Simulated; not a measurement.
Program: an electronic-structure code.

input.yaml

```yaml
accuracy: low
crystal:
  lattice:
    - [7.173877, 0.0, 0.0]
    - [0.0, 7.173877, 0.0]
    - [0.0, 0.0, 7.173877]
  atoms:
    - { symbol: O, position: [0.92486413, -0.13504616, 0.65078187] }
    - { symbol: H, position: [0.92352107, -0.02753661, 0.74351679] }
    - { symbol: H, position: [0.81042386, -0.2125588, 0.65177071] }
    - { symbol: O, position: [0.61391962, 0.66588782, 0.60619091] }
    - { symbol: H, position: [0.50972848, 0.65575065, 0.70966699] }
    - { symbol: H, position: [0.57092195, 0.56735273, 0.52360033] }
    - { symbol: O, position: [0.1885931, 0.30378898, 0.78227399] }
    - { symbol: H, position: [0.23593911, 0.43981702, 0.80628635] }
    - { symbol: H, position: [0.30244918, 0.23368509, 0.80457715] }
    - { symbol: O, position: [0.35066393, 0.45778933, 0.44960608] }
    - { symbol: H, position: [0.34367602, 0.48940685, 0.30949711] }
    - { symbol: H, position: [0.26677661, 0.36064959, 0.49164398] }
    - { symbol: O, position: [0.89799874, 0.18651428, -0.04914] }
    - { symbol: H, position: [1.01016141, 0.25375057, -0.10474927] }
    - { symbol: H, position: [0.80357485, 0.28207819, -0.01567438] }
    - { symbol: O, position: [1.04617567, 0.90292816, 0.15746442] }
    - { symbol: H, position: [1.14559118, 0.82079698, 0.11494128] }
    - { symbol: H, position: [0.98459973, 1.00625889, 0.0831424] }
    - { symbol: O, position: [0.36158629, 0.6615208, 0.13791605] }
    - { symbol: H, position: [0.49906912, 0.70731035, 0.15978253] }
    - { symbol: H, position: [0.34591274, 0.61888193, 0.00879145] }
    - { symbol: O, position: [0.70446497, 0.72264435, 0.24568221] }
    - { symbol: H, position: [0.81990985, 0.78082051, 0.19923652] }
    - { symbol: H, position: [0.69885048, 0.76838659, 0.38383826] }
    - { symbol: K, position: [0.22648425, 0.81493993, 0.48245876] }
    - { symbol: F, position: [0.30278424, 0.60660592, 0.81391392] }
basis:
  ecutwfc: 420.0
kpoints:
  mp_grid: { grid: [1, 1, 1] }
hamiltonian:
  xc: lda
scf:
  occupations: { method: fermi_dirac, width: 0.05 }
  lower_state_search: "off"
  max_iter: 87
md:
  timestep: 0.5
  n_steps: 25
  ensemble: nvt_langevin
  initial_velocities: maxwell_boltzmann
  seed: 704956
  friction: 0.05
```

Command:

```bash
$ dft run input.yaml --threads 1 --pin off --max-ram 3072MiB --backend cpu --events-out ev --progress --plain --runs-dir out
```

Problem. What does the program answer?

Solution. The input was rejected before any iteration.

```
Error: invalid value for `md.temperature`: is required — the nvt_* ensembles, npt_langevin and the maxwell_boltzmann velocity draw need a target temperature in K
```

Cost: the LDA dynamics run behind this (26 atoms in its input) lasted 0.03 s of wall time on one thread of Arm Neoverse V1. The host was shared with other jobs. The program was a development build.
